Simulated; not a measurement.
Cm+, configuration [Rn] 5f8 7s1 (not the ground configuration). All-electron calculation, scalar-relativistic Kohn-Sham, PBE, spin-unpolarised, spherical densities, finite nucleus; Fermi nuclear charge, rms radius 5.8153 fm. Program: a radial shooting solver on a logarithmic mesh with Libxc functionals.

Local quantities along the radius. ELF = 1/(1 + alpha^2) is the electron localisation function; alpha = (tau - tau_W)/tau_unif compares the Pauli kinetic energy density with that of the uniform gas; -r V(r) is the screened charge that the Kohn-Sham potential presents (atomic units); 4 pi r^2 rho is in e/bohr. tau is taken from the large components.

r (bohr)	ELF	alpha	-r V(r)	4 pi r^2 rho
0.0007229	1.000	0.01761	95.56	18.30
0.0009876	1.000	0.02026	95.36	27.23
0.00136	0.999	0.02433	95.09	40.08
0.001873	0.999	0.03075	94.72	57.31
0.002579	0.998	0.04154	94.22	78.82
0.003524	0.996	0.06052	93.57	102.3
0.004852	0.990	0.09932	92.68	124.6
0.006682	0.966	0.1865	91.49	138.7
0.009203	0.862	0.4008	89.95	138.9
0.01257	0.568	0.8718	88.00	128.4
0.01731	0.340	1.394	85.44	123.4
0.02384	0.459	1.085	82.23	144.7
0.03283	0.710	0.6397	78.27	181.8
0.04486	0.705	0.6466	73.52	187.3
0.06177	0.407	1.208	67.70	156.5
0.08507	0.453	1.099	61.00	162.8
0.1172	0.703	0.6506	53.51	184.5
0.16	0.446	1.116	45.55	136.1
0.2204	0.428	1.157	37.16	121.9
0.3035	0.716	0.6304	29.03	130.3
0.418	0.409	1.203	21.76	69.17
0.5711	0.450	1.105	15.82	45.75
0.7864	0.608	0.8025	10.73	36.78
1.083	0.410	1.200	6.835	20.29
1.491	0.517	0.9666	4.334	11.65
2.038	0.434	1.141	2.869	5.078
2.806	0.136	2.523	2.049	1.447
3.864	0.112	2.818	1.685	0.4411
5.321	0.274	1.626	1.472	0.1161
7.27	0.201	1.994	1.326	0.01364
10.01	0.014	8.542	1.120	0.0003883

On this mesh the ELF has minima near r = 0.017, 0.072, 0.19, 0.49, 1.1, 3.3 bohr, which separate the shells, and maxima near 0.039 (0.75), 0.12 (0.70), 0.30 (0.72), 0.67 (0.62), 1.8 (0.53), 6.2 (0.29).

Timing: the run behind this needed 0.24 s on one thread of Arm Neoverse N1. The host was shared with other jobs.
